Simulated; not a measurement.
Reactions of `[Cl][Al]([Cl])[SeH]`.

Program: an electronic-structure code. Geometries: PBE0-D4/def2-TZVP. ΔE: electronic, gas phase. CCSD(T)/CBS adds triple-zeta CCSD(T) − MP2 to the extrapolated MP2 energy (def2 sets, frozen cores). This one scheme is used for every species. DFT in def2-TZVPP. Open shells (•) are unrestricted, without spin–orbit coupling. For Se outer-core shells are correlated without core-valence functions, which leaves a few kJ/mol of doubt a bond. Scalar relativity is left out up to krypton. One conformer a species, not always the lowest.

```csv
reaction,RPA@PBE/def2-TZVPP (kJ/mol),ωB97X-V (kJ/mol)
`[Cl][Al]([Cl])[SeH]` + `[CH3][Zn][F]` → `[F][Zn][CH2][SeH]` + `[Cl][AlH][Cl]`,161,169
`[Cl][Al]([Cl])[SeH]` + H₂ → `[Cl][AlH][Cl]` + H₂Se,90,92
`[Cl][Al]([Cl])[SeH]` + CH₃NH₂ → `NC[SeH]` + `[Cl][AlH][Cl]`,153,159
`[Cl][Al]([Cl])[SeH]` + `N=C=O` → `O=C=[N][Al]([Cl])[Cl]` + H₂Se,-22,-21
`[Cl][Al]([Cl])[SeH]` + H–F → `[F][Al]([Cl])[SeH]` + HCl,-25,-22
`[Cl][Al]([Cl])[SeH]` → `[Cl][Al][Cl]`• + `[SeH]`•,334,367
```

Problem. Give the CCSD(T)/CBS values in the same order. (An estimate is asked.)

Solution. The calculation gave: 174, 102, 165, -16, -18, 376 kJ/mol.

Largest T1 diagnostic: 0.018, for `N=C=O`.

Wall times of runs on species here (2 to 8 atoms): PBE0-D4/def2-TZVPP single point (15 runs), 0.05 to 4.7 s each; PBE0-D4/def2-TZVP vibrational analysis (15 runs), 0.15 s to 2.5 min each. They ran on 2 to 4 threads of various AMD EPYC, Arm Neoverse and Intel Xeon processors (where recorded). Some hosts were shared, so the times are rough. The program was a development build.
